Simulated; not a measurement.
U51+, configuration [Kr] 4d5. All-electron calculation, scalar-relativistic Kohn-Sham, PBE, spin-unpolarised, spherical densities, point nucleus. Program: a radial shooting solver on a logarithmic mesh with Libxc functionals.

Normalised radial functions P(r) = r R(r), r in bohr:

| r | 5s | 5p |
|---|---|---|
| 0.000547 | 0.1421 | 0.0031 |
| 0.000803 | 0.1833 | 0.0058 |
| 0.00117 | 0.2319 | 0.0105 |
| 0.001717 | 0.2885 | 0.0194 |
| 0.002521 | 0.3469 | 0.0356 |
| 0.003701 | 0.3951 | 0.0647 |
| 0.00539 | 0.4105 | 0.1139 |
| 0.007914 | 0.3590 | 0.1965 |
| 0.01162 | 0.1978 | 0.3209 |
| 0.01692 | -0.0849 | 0.4746 |
| 0.02484 | -0.4341 | 0.6043 |
| 0.03648 | -0.6146 | 0.5596 |
| 0.05355 | -0.2986 | 0.1562 |
| 0.07799 | 0.4727 | -0.5229 |
| 0.1145 | 0.8260 | -0.8130 |
| 0.1681 | -0.2193 | 0.1043 |
| 0.2448 | -1.1566 | 1.1253 |
| 0.3595 | 0.3571 | -0.0454 |
| 0.5278 | 1.7744 | -1.6941 |
| 0.7748 | 0.7529 | -0.9121 |
| 1.128 | 0.0615 | -0.0963 |
| 1.657 | 0.0005 | -0.0012 |

5s (empty): eigenvalue -2071.7 eV, 4 radial nodes at r = 0.0153, 0.0627, 0.159, 0.339 bohr, <r> = 0.511 bohr, 90 % of the charge inside 0.708 bohr. 5p (empty): eigenvalue -1903.9 eV, 3 radial nodes at r = 0.0588, 0.163, 0.357 bohr, <r> = 0.537 bohr, 90 % of the charge inside 0.748 bohr.

Time and hardware: the calculation behind this needed 0.13 s on one thread (processor not recorded).
